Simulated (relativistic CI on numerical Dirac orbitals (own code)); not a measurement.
## What each ingredient does to the levels of At31+

Base calculation: Dirac-Coulomb-Breit CI, KLI orbitals optimised for each configuration, model QED, unscaled Slater integrals.

Configuration list (outside the closed core [Ar] 3d10 4p6 4d10): 4s²4f⁸, 4s²4f⁷5s, 4s²4f⁶5s², 4s4f⁹, 4f¹⁰. Levels of other configurations are missing.

Variants: (1) P86 correlation estimate; (2) only the first configuration; (3) only the first 3 configurations. Shifts of the energy above 4s²4f⁸ ⁷F6, in cm⁻¹, for the lowest level and the first level of each name with at least 55 % of one term (blank where a level changes its place among those of its configuration and J or its character, or is not in the variant):

| Level | Base | Δ(1) | Δ(2) | Δ(3) |
| --- | --- | --- | --- | --- |
| 4s²4f⁸ ⁷F6 | 0.0 | 0.0 | 0.0 | 0.0 |
| 4s²4f⁸ ⁷F5 | 32133.8 | 0.0 | -24.4 | -20.9 |
| 4s²4f⁸ ⁷F3 | 44248.7 | 0.0 | -9.1 | -8.1 |
| 4s²4f⁸ ⁷F1 | 56275.6 | 0.0 | +6.3 | +4.4 |
| 4s²4f⁸ ⁵G2 | 110219.8 | 0.0 | +3.5 | +2.8 |
| 4s²4f⁸ ³O12 | 155123.6 | -0.1 | -49.0 | -41.6 |
| 4s²4f⁸ ³M10 | 173438.0 | 0.0 | -39.3 | -33.6 |

At this charge energies of transitions that change n are usually good to better than 1 %, and those within a shell (Δn = 0) to a few per cent. Terms inside the open d or f shell come out 10 to 20 % too wide with unscaled integrals.

Ionisation energy from the two ground configurations alone: base 1173.32 eV; P86 correlation estimate 1175.47 eV. The NIST ASD value (theoretical) is 1180 eV.

LS names give the leading component of a level, which can be under half, so a name can repeat, a term be missing and a line seem to break the LS rules.

Time and hardware: 4 timed runs behind this took 0.25 to 0.92 s of wall time each, on one thread (processor not recorded).
